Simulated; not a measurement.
Reactions of `CB[Si](F)(F)F`.

Isolated molecules relaxed with PBE0-D4/def2-TZVP; ΔE leaves out vibrations. CCSD(T)/CBS adds triple-zeta CCSD(T) − MP2 to the extrapolated MP2 energy (def2 sets, frozen cores). This one scheme is used for every species. Elements past krypton have def2 core potentials. For In, Se outer-core shells are correlated without core-valence functions, which leaves a few kJ/mol of doubt a bond. Scalar relativity is left out up to krypton. Each species was taken in one conformer, which may not be the lowest.

Q: Order these by ΔE at CCSD(T)/CBS, lowest first. (Estimate.)
A. `CB[Si](F)(F)F` + CH₃NH₂ → `CN[Si](F)(F)F` + `BC`
B. `CB[Si](F)(F)F` + `BNC` → `BN(C)BC` + `F[SiH](F)F`
C. `CB[Si](F)(F)F` + H₂Se → `F[Si](F)(F)[SeH]` + `BC`
D. `CB[Si](F)(F)F` + acetic acid → `CBOC(C)=O` + `F[SiH](F)F`
E. `CB[Si](F)(F)F` + `BO` → `CBBO` + `F[SiH](F)F`
F. `CB[Si](F)(F)F` + `NCS` → `CSCN` + `B[Si](F)(F)F`
G. `CB[Si](F)(F)F` + `OC=[Se]` → `CBOC=[Se]` + `F[SiH](F)F`
H. `CB[Si](F)(F)F` + `[CH3][In]([OH])[F]` → `C[O][In]([CH3])[F]` + `B[Si](F)(F)F`

A: G (-149.7 kJ/mol), D (-136.1 kJ/mol), B (-119.2 kJ/mol), A (-93.8 kJ/mol), C (-71.7 kJ/mol), E (+9.0 kJ/mol), F (+46.2 kJ/mol), H (+110.4 kJ/mol).

Largest T1 diagnostic: 0.017, for `CBOC=[Se]`.

Wall-clock times of runs on species here (3 to 14 atoms): PBE0-D4/def2-TZVP relaxation (20 runs), 3.7 to 56 s each; PBE0-D4/def2-TZVP vibrational analysis (18 runs), 4.5 s to 3.2 min each. They ran on 2 to 4 threads of various AMD EPYC, Arm Neoverse and Intel Xeon processors (where recorded). Some hosts were shared with other jobs. The program was a development build.
